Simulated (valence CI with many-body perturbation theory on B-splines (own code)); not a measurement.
## Rg XXXIX: calculated level list

Computed by valence CI with perturbative core correlation (CI+MBPT): five valence electrons over a frozen Dirac-Fock core [Xe] 4f14, a basis of 7 s, 7 p, 8 d, 6 f, 4 g, 1 h functions for each j, with the one-electron correlation potential Σ1 (screened to all orders), the two-electron term Σ2, the three-electron term Σ3, Breit, model QED; selected single and double excitations, second order for the rest, scaled by the run's own slope (own B-spline code, finite nucleus).

The last digits are not significant, and no measured levels were compared; by estimate large intervals hold to a few tenths of a per cent, small ones and those within an open d or f shell to about a per cent. Among the levels kept, up to 280 cm⁻¹ of a level comes from second order outside the variational space, and about a tenth of that is noise between levels of different J, which matters for small intervals. Only levels of the ground parity were solved; by the run's estimate the other parity begins above the list, which can be wrong where configurations are misplaced. The start configuration was taken from a lighter ion of the sequence.

Levels 1 to 34 of 34, with energies above the lowest level, (5d3/2^4 5d5/2) J=5/2. "Leading %" is the weight of the configuration and term that name the level; weights of strongly mixed levels are sums over their largest components and can fall short, so below about 35 % the name and the second component can differ from the true leading terms, or belong to a minority configuration. In the jj column 3d3/2^4 stands for four electrons in 3d with j = 3/2.

| No. | Configuration | Term | J | E (cm⁻¹) | Leading % | g | Second component | Leading jj |
| --- | --- | --- | --- | --- | --- | --- | --- | --- |
| 1 | 5d5 | 2D | 5/2 | 0 | 27 | 1.242 | 22 % 5d5 4P | 5d3/2^4 5d5/2 (99 %) |
| 2 | 5d5 | 6S | 5/2 | 265130 | 31 | 1.330 | 23 % 5d5 4P | 5d3/2^3 5d5/2^2 (98 %) |
| 3 | 5d5 | 4G | 7/2 | 294470 | 29 | 1.176 | 25 % 5d5 2F | 5d3/2^3 5d5/2^2 (99 %) |
| 4 | 5d5 | 4D | 3/2 | 298560 | 38 | 1.127 | 26 % 5d5 4P | 5d3/2^3 5d5/2^2 (99 %) |
| 5 | 5d5 | 2H | 11/2 | 301960 | 46 | 1.097 | 28 % 5d5 4G | 5d3/2^3 5d5/2^2 (99 %) |
| 6 | 5d5 | 2G | 9/2 | 313460 | 36 | 1.134 | 23 % 5d5 4F | 5d3/2^3 5d5/2^2 (99 %) |
| 7 | 5d5 | 2D | 5/2 | 322340 | 39 | 1.124 | 22 % 5d5 2F | 5d3/2^3 5d5/2^2 (98 %) |
| 8 | 5d5 | 2F | 7/2 | 332700 | 40 | 1.060 | 37 % 5d5 2G | 5d3/2^3 5d5/2^2 (99 %) |
| 9 | 5d5 | 2S | 1/2 | 332790 | 36 | 1.720 | 33 % 5d5 4P | 5d3/2^3 5d5/2^2 (97 %) |
| 10 | 5d5 | 2D | 3/2 | 378840 | 66 | 0.810 | 17 % 5d5 4F | 5d3/2^3 5d5/2^2 (97 %) |
| 11 | 5d5 | 6S | 5/2 | 556340 | 39 | 1.346 | 25 % 5d5 2D | 5d3/2^2 5d5/2^3 (97 %) |
| 12 | 5d5 | 4D | 7/2 | 580030 | 52 | 1.214 | 42 % 5d5 4G | 5d3/2^2 5d5/2^3 (99 %) |
| 13 | 5d5 | 4G | 11/2 | 584920 | 51 | 1.099 | 48 % 5d5 2I | 5d3/2^2 5d5/2^3 (99 %) |
| 14 | 5d5 | 4G | 9/2 | 588050 | 65 | 1.147 | 34 % 5d5 2G | 5d3/2^2 5d5/2^3 (99 %) |
| 15 | 5d5 | 4D | 1/2 | 596510 | 79 | 0.422 | 19 % 5d5 2S | 5d3/2^2 5d5/2^3 (99 %) |
| 16 | 5d5 | 2I | 13/2 | 601110 | 100 | 1.073 |  | 5d3/2^2 5d5/2^3 (100 %) |
| 17 | 5d5 | 4P | 3/2 | 602980 | 54 | 1.163 | 36 % 5d5 4F | 5d3/2^2 5d5/2^3 (99 %) |
| 18 | 5d5 | 2F | 5/2 | 604650 | 42 | 1.020 | 33 % 5d5 4D | 5d3/2^2 5d5/2^3 (99 %) |
| 19 | 5d5 | 2H | 9/2 | 621480 | 52 | 1.109 | 48 % 5d5 4F | 5d3/2^2 5d5/2^3 (100 %) |
| 20 | 5d5 | 2G | 7/2 | 625910 | 61 | 0.989 | 36 % 5d5 2F | 5d3/2^2 5d5/2^3 (99 %) |
| 21 | 5d5 | 4F | 5/2 | 628660 | 66 | 1.057 | 26 % 5d5 2D | 5d3/2^2 5d5/2^3 (99 %) |
| 22 | 5d5 | 2D | 3/2 | 629030 | 81 | 0.871 | 17 % 5d5 4D | 5d3/2^2 5d5/2^3 (97 %) |
| 23 | 5d5 | 4P | 1/2 | 644550 | 50 | 1.743 | 44 % 5d5 2P | 5d3/2^2 5d5/2^3 (95 %) |
| 24 | 5d5 | 2G | 7/2 | 647960 | 49 | 1.033 | 31 % 5d5 2F | 5d3/2^2 5d5/2^3 (98 %) |
| 25 | 5d5 | 2G | 9/2 | 669140 | 81 | 1.106 | 10 % 5d5 2H | 5d3/2^2 5d5/2^3 (99 %) |
| 26 | 5d5 | 2P | 3/2 | 701740 | 74 | 1.184 | 23 % 5d5 2D | 5d3/2^2 5d5/2^3 (99 %) |
| 27 | 5d5 | 2D | 5/2 | 714810 | 82 | 1.182 | 9 % 5d5 2F | 5d3/2^2 5d5/2^3 (98 %) |
| 28 | 5d5 | 4P | 5/2 | 877850 | 33 | 1.265 | 25 % 5d5 2F | 5d3/2 5d5/2^4 (98 %) |
| 29 | 5d5 | 2F | 7/2 | 902640 | 28 | 1.186 | 26 % 5d5 4F | 5d3/2 5d5/2^4 (99 %) |
| 30 | 5d5 | 4D | 3/2 | 907950 | 33 | 1.032 | 27 % 5d5 2D | 5d3/2 5d5/2^4 (99 %) |
| 31 | 5d5 | 2H | 11/2 | 910390 | 53 | 1.079 | 26 % 5d5 2I | 5d3/2 5d5/2^4 (99 %) |
| 32 | 5d5 | 2G | 9/2 | 924050 | 48 | 1.122 | 20 % 5d5 4F | 5d3/2 5d5/2^4 (99 %) |
| 33 | 5d5 | 2D | 5/2 | 934660 | 55 | 1.114 | 23 % 5d5 2F | 5d3/2 5d5/2^4 (98 %) |
| 34 | 5d5 | 2G | 7/2 | 942470 | 47 | 1.029 | 37 % 5d5 2F | 5d3/2 5d5/2^4 (99 %) |

The ionisation energy to 5d4 3P_0 of the next ion comes out as 1348.6 eV. All 34 levels together are meant to be complete up to 946950 cm⁻¹.

Timing: the calculation behind this took 2.5 min of wall time on one thread of Arm Neoverse V2. The host was shared with other jobs.
